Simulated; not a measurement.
Reaction (ligand exchange at the Si–C bond): `F[C]1=C([SiH3])[CH2][AlH]1` + `[NH2][SnH3]` → `[SiH3][NH][SnH3]` + `F[C]1=C[CH2][AlH]1`

Calculated with an electronic-structure code (gas phase, PBE0-D4/def2-TZVP geometries, no zero-point term in ΔE). CCSD(T)/CBS adds triple-zeta CCSD(T) − MP2 to the extrapolated MP2 energy (def2 sets, frozen cores). DFT in def2-TZVPP. def2 core potentials past Kr. For Sn outer-core shells are correlated without core-valence functions, which leaves a few kJ/mol of doubt a bond.

`F[C]1=C([SiH3])[CH2][AlH]1`:

Cartesian coordinates in Å:
```
F 0.403 -0.634 2.405
C -0.317 -0.620 1.282
C 0.088 -0.010 0.147
Si 1.677 0.934 -0.136
C -0.962 -0.179 -0.959
Al -1.951 -1.172 0.420
H 1.340 2.325 -0.543
H 2.534 0.965 1.075
H 2.419 0.296 -1.257
H -1.359 0.775 -1.314
H -0.576 -0.720 -1.827
H -3.297 -1.961 0.707
```

`[NH2][SnH3]`:

```xyz
7

N    -0.493    0.761   -0.911
Sn    0.134   -0.549    0.511
H    -0.613    1.701   -0.555
H     0.139    0.819   -1.700
H    -1.063   -0.528    1.725
H     0.238   -2.064   -0.263
H     1.657   -0.140    1.192
```

`[SiH3][NH][SnH3]`:

Cartesian coordinates in Å:
```
Si -0.702 0.176 -1.481
N 0.005 -0.700 -0.191
Sn 0.725 0.061 1.543
H -0.114 -0.183 -2.803
H -0.439 1.616 -1.209
H -2.177 -0.010 -1.603
H -0.043 -1.708 -0.216
H 1.493 -1.239 2.334
H -0.562 0.677 2.484
H 1.813 1.310 1.142
```

`F[C]1=C[CH2][AlH]1`:

```xyz
9

F    -1.394   -2.183    0.224
C    -0.623   -1.124   -0.038
C    -0.519   -0.064    0.784
C     0.425    0.995    0.239
Al    0.609   -0.280   -1.251
H    -1.048    0.033    1.734
H     1.283    1.178    0.890
H    -0.067    1.954    0.059
H     1.335   -0.510   -2.641
```

```
        level  ΔE (kJ/mol)
       PBE-D4        -35.8
      PBE0-D4        -42.5
          PBE        -37.2
HF/def2-TZVPP        -64.1
```

(1) What does CCSD(T)/CBS give? (Estimate.)

Largest T1 diagnostic among the species: 0.013.

Results:

(1) Computed: -49.4 kJ/mol. The listed levels differ from it by 13.6, 6.9, 12.2, -14.7 kJ/mol.

In def2-TZVPP, CCSD(T) changes the Hartree–Fock value by +16.6 kJ/mol (the triples alone add +3.5 kJ/mol) and MP2 changes it by +16.7 kJ/mol. From PBE to PBE0 (25 % exact exchange), in def2-TZVPP and without D4, ΔE moves by −6.7 kJ/mol.

CCSD(T)/CBS has its own doubt, a few kJ/mol and more with outer-core shells, so smaller differences from it don't rank the levels.

Wall-clock times of runs on species here (7 to 12 atoms): PBE-D4/def2-TZVPP single point (4 runs), 1.8 to 3.9 s each on 2 to 4 threads; PBE0-D4/def2-TZVPP single point (4 runs), 1.9 to 4.9 s each on 2 to 4 threads; PBE0-D4/def2-TZVP relaxation (4 runs), 12 s to 2 min each on 2 to 4 threads; CCSD(T)/def2-TZVPP single point (4 runs), 31 s to 4.5 min each on 2 to 4 threads; PBE0-D4/def2-TZVP vibrational analysis (3 runs), 56 s to 3.2 min each on 2 threads. They ran on Arm Neoverse V1 or Arm Neoverse V2 (where recorded). Some hosts were shared, and the program was a development build.
